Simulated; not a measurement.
Two members of one family (Oligo(vinyl chloride)), computed with an electronic-structure code in the gas phase. The two geometries come from different levels. A negative affinity means that the extra electron isn't bound at that geometry and level; within about 0.2 eV of zero the sign isn't settled. Binding counts from free atoms in the multiplicity of their measured ground term, without zero-point energy. Sets without diffuse functions give affinities that are too small. A dash marks a value that wasn't run or was left out as unsound. The structures are stationary points that may keep the symmetry of their start. Remarks come from the PBE and PBE0 runs and from stability tests at other levels; not every state was tested. A HOMO above zero means that the electron is unbound at that level and held by the basis, or that self-interaction error raises the level; the energy of removing that electron tells which. HOMO above LUMO (over both spins in singlets and doublets, within one spin in higher multiplets; at PBE or PBE0), or a gap under 0.15 eV within one spin, warns that the state may not be the lowest or that an electron is smeared out.

First: CCC(Cl)CC(Cl)CC(Cl)CC(Cl)CC(C)Cl (singlet, charge 0, r2SCAN-D4/def2-SVP geometry).

```xyz
38

C     4.536    0.914   -1.537
C     4.032    0.280   -0.248
C     3.621   -1.180   -0.380
Cl    5.026   -2.182   -0.977
C     3.133   -1.824    0.918
C     1.979   -1.080    1.583
Cl    1.569   -1.941    3.137
C     0.725   -0.976    0.727
C    -0.374   -0.108    1.318
Cl    0.242    1.608    1.456
C    -1.643   -0.123    0.481
C    -2.797    0.701    1.028
Cl   -3.213    0.143    2.713
C    -4.071    0.627    0.194
C    -3.918    0.993   -1.277
C    -5.245    1.034   -2.007
Cl   -3.098    2.620   -1.434
H     4.760    1.980   -1.384
H     5.450    0.417   -1.891
H     3.782    0.841   -2.337
H     3.144    0.835    0.106
H     4.790    0.361    0.551
H     2.866   -1.285   -1.177
H     3.976   -1.867    1.627
H     2.832   -2.865    0.717
H     2.292   -0.076    1.905
H     0.997   -0.569   -0.262
H     0.321   -1.992    0.564
H    -0.591   -0.414    2.352
H    -1.963   -1.176    0.374
H    -1.401    0.263   -0.526
H    -2.477    1.747    1.143
H    -4.468   -0.404    0.238
H    -4.829    1.281    0.655
H    -3.231    0.295   -1.781
H    -5.918    1.776   -1.548
H    -5.729    0.045   -1.954
H    -5.105    1.299   -3.065
```

| level | HOMO (eV) | LUMO (eV) | gap (eV) | vertical IE (eV) | vertical EA (eV) | vertical triplet (eV) | binding per atom (eV) |
| --- | --- | --- | --- | --- | --- | --- | --- |
| PBE-D4/def2-SVP | -6.65 | -0.61 | 6.03 | – | – | – | 4.21 |
| PBE-D4/def2-TZVP | -6.88 | -1.03 | 5.85 | 8.73 | -0.70 | 5.76 | 4.17 |
| r2SCAN-D4/def2-TZVP | -7.20 | -0.81 | 6.39 | – | – | – | 4.08 |
| PBE0-D4/def2-SVP | -8.11 | 0.44 | 8.55 | – | – | – | 4.16 |
| PBE0-D4/def2-TZVP | -8.26 | 0.05 | 8.32 | 9.59 | -1.27 | 6.40 | 4.11 |

Remarks: gap within one spin near zero at PBE or PBE0 (+1 doublet), HOMO above zero (-1 doublet), gap within one spin near zero at PBE or PBE0 (-1 doublet).

Second: CCC(Cl)CC(Cl)CC(Cl)CC(Cl)CC(Cl)CC(Cl)CC(C)Cl (singlet, charge 0, PBE-D4/def2-SVP geometry).

```xyz
50

C     1.333   -6.379   -1.652
C     1.355   -5.081   -2.458
C    -0.004   -4.682   -3.030
Cl   -1.192   -4.394   -1.643
C    -0.034   -3.529   -4.040
C     0.563   -2.152   -3.730
Cl    2.391   -2.217   -3.666
C     0.067   -1.418   -2.484
C    -1.433   -1.127   -2.488
Cl   -1.880   -0.123   -3.951
C    -1.950   -0.504   -1.185
C    -1.086    0.535   -0.467
Cl   -0.756    1.958   -1.563
C    -1.735    0.965    0.854
C    -0.837    1.746    1.824
Cl   -1.434    1.397    3.527
C    -0.788    3.252    1.577
C     0.355    4.041    2.220
Cl    1.957    3.345    1.650
C     0.362    4.148    3.742
C     1.400    5.113    4.307
C     1.427    5.144    5.827
Cl    1.071    6.806    3.681
H     0.966   -7.230   -2.264
H     0.667   -6.287   -0.772
H     2.348   -6.637   -1.290
H     1.764   -4.246   -1.853
H     2.045   -5.177   -3.324
H    -0.451   -5.562   -3.537
H    -1.090   -3.362   -4.343
H     0.477   -3.905   -4.954
H     0.354   -1.509   -4.606
H     0.626   -0.464   -2.407
H     0.292   -2.018   -1.577
H    -1.995   -2.066   -2.636
H    -2.966   -0.097   -1.358
H    -2.066   -1.352   -0.471
H    -0.081    0.116   -0.258
H    -2.029    0.025    1.366
H    -2.674    1.522    0.655
H     0.193    1.335    1.800
H    -0.708    3.388    0.479
H    -1.754    3.707    1.888
H     0.345    5.067    1.800
H    -0.651    4.468    4.070
H     0.535    3.148    4.192
H     2.399    4.860    3.898
H     0.437    5.430    6.237
H     2.179    5.866    6.197
H     1.687    4.136    6.217
```

**Question.** What does the change do? Estimate second minus first.

**Answer.** 
```tsv
level	Δ HOMO (eV)	Δ LUMO (eV)	Δ gap (eV)	Δ vertical IE (eV)	Δ vertical EA (eV)	Δ vertical triplet (eV)	Δ binding per atom (eV)
PBE-D4/def2-SVP	0.27	0.06	-0.21	–	–	–	0.02
PBE-D4/def2-TZVP	0.30	0.05	-0.25	-0.42	0.14	-0.03	0.01
r2SCAN-D4/def2-TZVP	0.31	0.09	-0.22	–	–	–	0.00
PBE0-D4/def2-SVP	0.30	0.10	-0.21	–	–	–	0.01
PBE0-D4/def2-TZVP	0.32	0.07	-0.25	-0.38	0.07	-0.06	0.01
```

Remarks: gap within one spin near zero at PBE or PBE0 (+1 doublet), HOMO above zero (-1 doublet), gap within one spin near zero at PBE or PBE0 (-1 doublet), gap within one spin near zero at PBE or PBE0 (triplet).

Wall times: PBE-D4/def2-SVP single point (2 runs, 38 to 50 atoms), 2.9 to 11 s each; PBE0-D4/def2-SVP single point (2 runs, 38 to 50 atoms), 3.3 to 12 s each; r2SCAN-D4/def2-TZVP single point (2 runs, 38 to 50 atoms), 5 to 13 s each; PBE-D4/def2-TZVP single point (8 runs, 38 to 50 atoms), 3.9 to 26 s each; PBE0-D4/def2-TZVP single point (8 runs, 38 to 50 atoms), 6.5 to 49 s each; r2SCAN-D4/def2-SVP relaxation (38 atoms), 40 s; PBE-D4/def2-SVP relaxation (50 atoms), 81 s. They ran on one NVIDIA H100 GPU, with 2 threads of AMD EPYC 7R13. Launch command of the longest: `dft run in.yaml --threads 2 --pin off --events-out ev --progress --plain --max-ram 32768MiB --backend cuda --devices 0, --max-vram 18GiB`. The times give a sense of scale, and aren't a controlled comparison. The hosts and some GPUs were shared with other jobs. The program was a development build.
